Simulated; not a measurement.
Ideal-gas functions of `ClB(Cl)B(Cl)Cl` at 298.15 K and 1 bar, from a frequency run at PBE0-D4/def2-TZVP.

Molar mass 163.44 g/mol, point group D2d (symmetry number 4), electronic degeneracy 1, moments of inertia 321.538, 593.057, 594.235 u Å². Harmonic wavenumbers (cm⁻¹, unscaled): 25, 93, 94, 170, 288, 406, 496, 497, 742, 941, 941, 1155.

Use S(trans) = R[1.5 ln M + 2.5 ln T − 1.1517]; rotational temperatures θ = 24.2544 K / I; S(rot) = R[ln(√π/σ · √(T³/θAθBθC)) + 1.5]; for each mode x = 1.438777 ν̃/T, S = R[x/(eˣ − 1) − ln(1 − e⁻ˣ)] and H = RT x/(eˣ − 1); 1 cm⁻¹ = 0.0119627 kJ/mol; R = 8.31446 J/(mol·K).

By hand: the entropy, in J/(mol·K).

Translation 172.4. Rotation: θ = 0.0754, 0.0409, 0.0408 K, giving 114.1. Vibration, mode by mode: 25.90, 15.05, 14.96, 10.19, 6.22, 3.94, 2.80, 2.79, 1.09, 0.50, 0.50, 0.21, in all 84.1. Electronic 0.0. Sum 370.6 J/(mol·K).

By hand: H − E and G − E in kJ/mol, counted from the electronic energy.

Zero-point energy ½ × 5848 × 0.0119627 = 35.0; thermal vibration 11.5; translation, rotation and pV give 4 RT = 9.9. H − E = 56.4 kJ/mol, and G − E = 56.4 − 298.15 × 370.6/1000 = -54.1 kJ/mol.

Vibration gives 23 % of the entropy, 55.9 J/(mol·K) of it from the modes under 150 cm⁻¹: soft modes count most, and the harmonic formula is weakest for them. The sum counts one conformer and one mirror image; others add a mixing term.

Wall times of runs on this molecule (6 atoms): PBE0-D4/def2-TZVP vibrational analysis, 63 s; PBE0-D4/def2-TZVP relaxation, 1.8 min. They ran on 4 threads of Arm Neoverse V1. The hosts were shared, and the program was a development build.
